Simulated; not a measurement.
Values are calculated unless marked as measured or tabulated.
Sg V, configuration [Rn] 5f14 6d2. Level of theory: non-relativistic Kohn-Sham, TPSS, spin-polarised, spherical densities, point nucleus; open shells are filled with parallel spins first (spin-orbit coupling, left out, can overturn this in heavy ions); meta-GGA in the generalised Kohn-Sham scheme; relativity is left out, which matters for an element this heavy (a radial shooting solver on a logarithmic mesh with Libxc functionals). Some entries of the table are withheld. Estimate them.

orbital,occ.,eigenvalue (eV),<r^2> (bohr^2)
1s down,1,-134915.7,0.0002711
1s up,1,-134915.7,0.0002711
2s up,1,-24110.57,0.004120
2s down,1,-24110.49,0.004120
2p up,3,-23434.04,0.003014
2p down,3,-23433.99,0.003014
3s up,1,-6395.353,0.02429
3s down,1,-6395.336,0.02429
3p up,3,-6054.703,0.02201
3p down,3,-6054.687,0.02201
3d up,5,-5420.279,0.01644
3d down,5,-5420.236,0.01644
4s up,1,-1768.452,0.1038
4s down,1,-1768.425,0.1038
4p up,3,-1603.132,0.1027
4p down,3,-1603.098,0.1027
4d up,5,-1293.613,0.09853
4d down,5,-1293.561,0.09853
4f up,7,-859.2744,0.08568
4f down,7,-859.2218,0.08568
5s up,1,-434.5753,0.4078
5s down,1,-434.4839,0.4079
5p up,3,-364.6517,0.4337
5p down,3,-364.5661,0.4338
5d up,5,-239.0372,0.5033
5d down,5,-238.9448,0.5030
6s up,1,-95.7803,1.940
6s down,1,-94.5904,1.921
5f up,7,-83.9053,0.7776
5f down,7,-83.6527,0.7710
6p up,3,-74.7072,2.326
6p down,3,-73.3108,2.306
6d up,2,-42.5056,3.787
6d down,0,-40.9278,3.822
7s up,0,-32.4855,(1)
7s down,0,-31.5359,(2)
7p up,0,-26.7727,11.57

Answer. 
(1) 7s up <r^2> (bohr^2): 9.159
(2) 7s down <r^2> (bohr^2): 9.164

Run time: the calculation behind this needed 0.29 s (wall time) on one thread (processor not recorded).
